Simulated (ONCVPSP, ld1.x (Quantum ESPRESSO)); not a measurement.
## Hardness and transferability of assorted potentials

Generated with ld1.x 7.5 (TM, RRKJ, ultrasoft, PAW), atompaw 4.2 or ONCVPSP 4.0.1. The cutoff is in Ry: for ld1.x and atompaw files where the sum of valence levels is converged to 10 mRy in a Bessel basis, for ONCV files where the hardest occupied wave has 1 mHa per electron of residual kinetic energy. The error is the largest all-electron minus pseudo excitation energy over each file’s own test configurations (ionisations up to +4, promotions, holes and added fractions of an electron), all of which were solved. The labels leave out finer settings (local radius, basis sizes, second energies), which also bear on the numbers. Spin-polarised tests are not counted. The rows are a selection from randomly drawn settings: files with unsolved tests, undetermined cutoffs or missed reference levels are left out.

A true bound ghost makes a file unfit for plane-wave use even where its test errors are small: the radial tests pick states by their node count and pass the ghost by.

```csv
element,potential,cutoff (Ry),largest error (meV),bound ghosts
Ne,"ONCV, BLYP, scalar-relativistic, rc 0.60/1.10 (sp), local smoothed, core correction yes, reference 2s2 2p4, qcut 9.4/10.6, projectors 1/1",509,+150,none
Mg,"ONCV, PBEsol, scalar-relativistic, rc 0.95/1.20/1.10 (spd), local smoothed, core correction no, reference 2s2 2p6 3s2, qcut 14.8/9.2/7.6, projectors 3/2/2",140,-238,none
Ti,"ONCV, Wu-Cohen, fully relativistic, rc 2.00/2.15/1.95 (spd), local smoothed, core correction yes, reference 3s2 3p6 3d2 4s1.5 4p0.5, qcut 5.6/7.3/7.4, projectors 2/2/2",47,+14,none
Sr,"ONCV, LDA (Perdew-Wang 92), scalar-relativistic, rc 2.05/2.05/1.70 (spd), local smoothed, core correction yes, reference 4s2 4p6 5s1, qcut 6.3/7.5/6.2, projectors 2/3/2",28,-2.0,none
I,"PAW, PBEsol, scalar-relativistic, rc 1.85/1.90/1.15 (spd), local smoothed, core correction no, reference 4d10 5s2 5p5",120,-75,none
Np,"ONCV, PBE, scalar-relativistic, rc 2.45/2.45/3.65/1.10 (spdf), local smoothed, core correction yes, reference 5f4 6s2 6p6 6d1.5 7s1.5, qcut 5.6/5.6/4/8.8, projectors 2/2/3/2",398,-101,"s, p"
```

(1) Fill in the row for Mg: ONCV, PBE, scalar-relativistic, rc 1.45/0.75/1.50 (spd), local smoothed, core correction yes, reference 2s2 2p6 3s2, qcut 6.6/18.6/6.5, projectors 2/2/2.

(2) Fill in the row for Zn: ONCV, PBE, scalar-relativistic, rc 1.35/0.90/0.90 (spd), local smoothed, core correction yes, reference 3s2 3p6 3d10 4s2, qcut 8.6/14.4/20.6, projectors 3/2/2.

(3) Fill in the row for Fe: ONCV, PBE, scalar-relativistic, rc 1.60/0.85/1.40/1.25 (spdf), local smoothed, core correction yes, reference 3s2 3p6 3d6 4s1.75, qcut 7.3/10.3/12.4/8.1, projectors 3/2/2/1.

## Answers

(1) cutoff 252 Ry, largest error -55 meV, bound ghosts: none.

(2) cutoff 273 Ry, largest error -11 meV, bound ghosts: none.

(3) cutoff 115 Ry, largest error +20 meV, bound ghosts: none.

Run times: 9 timed runs behind this took 1.9 to 10 s of wall time each (median 6 s), on one thread (processor not recorded).
